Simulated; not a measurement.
CH7GaSSi can be A, `[CH3][GaH][SiH2]S`, or B, `C[SiH2][S][GaH2]`.

Isolated molecules relaxed with PBE0-D4/def2-TZVP; ΔE leaves out vibrations. CCSD(T)/CBS is the MP2 limit (def2-TZVPP, def2-QZVPP) plus CCSD(T) − MP2 in def2-TZVPP, frozen cores. DFT in def2-TZVPP. B3LYP here is the variant with VWN-RPA as its local correlation; programs differ in this. For Ga outer-core shells are correlated without core-valence functions, which leaves a few kJ/mol of doubt a bond. Scalar relativity is left out up to krypton. Each species was taken in one conformer, which may not be the lowest. Close contacts that the SMILES don't draw, and that count in the energies: S···Ga 2.84 Å in `[CH3][GaH][SiH2]S`.

(1) Which is lower in electronic energy at CCSD(T)/CBS, and by how much? (Best estimate.)

(2) Give E(B) − E(A) in kJ/mol with r2SCAN-D4, PBE0-D4, PBE-D4, ωB97M-V, B3LYP-D4, HF/def2-TZVPP, B3LYP. (An estimate is asked.)

Largest T1 diagnostic: 0.013.

Answers

(1) The program gave: B, by 106.8 kJ/mol.

(2) Computed: r2SCAN-D4 -104.2, PBE0-D4 -101.5, PBE-D4 -92.1, ωB97M-V -109.9, B3LYP-D4 -107.6, HF/def2-TZVPP -136.7, B3LYP -106.2. None reverses the order clearly.

In def2-TZVPP, CCSD(T) changes the Hartree–Fock value by +31.3 kJ/mol (the triples alone add +3.3 kJ/mol) and MP2 changes it by +25.1 kJ/mol. From PBE to PBE0 (25 % exact exchange), in def2-TZVPP and without D4, E(B) − E(A) moves by −9.5 kJ/mol.

Wall-clock times of runs on species here (11 atoms): PBE-D4/def2-TZVPP single point (2 runs), 2.4 to 4 s each on 2 to 4 threads; CCSD(T)/def2-TZVPP single point (2 runs), 6 s to 2.3 min each on 2 to 4 threads, plus one NVIDIA H100 GPU for one of the runs. They ran on AMD EPYC 7R13 or Arm Neoverse V2. The hosts and some GPUs were shared, so the times are rough. The program was a development build.
